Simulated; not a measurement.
Task: Coulomb parameter of the 5f shell of the mendelevium ion Md3+ in the model configuration [Rn] 5f11 6d1, as a second difference U = [E(n + 0.5) + E(n - 0.5) - 2 E(n)] / (0.5)^2 with all orbitals relaxed. "Bare": the charge of the atom changes with n. "Screened": the 6d shell takes up the change at fixed total charge, which measures U(5f,5f) + U(6d,6d) - 2 U(5f,6d). Calculated with a radial shooting solver on a logarithmic mesh with Libxc functionals: Dirac Kohn-Sham, PBEsol, spin-unpolarised, spherical densities, finite nucleus; open shells are shared between the two j in proportion to 2j + 1; Fermi nuclear charge, rms radius 5.89 fm (estimated from 0.836 A^(1/3) + 0.57 fm). Estimate both.

Result: U(bare) = 16.445 eV, U(screened by 6d) = 3.346 eV.

Time and hardware: 5 timed runs behind this took 0.2 to 0.21 s of wall time each (median 0.2 s), on one thread of AMD EPYC 7R43. The hosts were shared with other jobs.
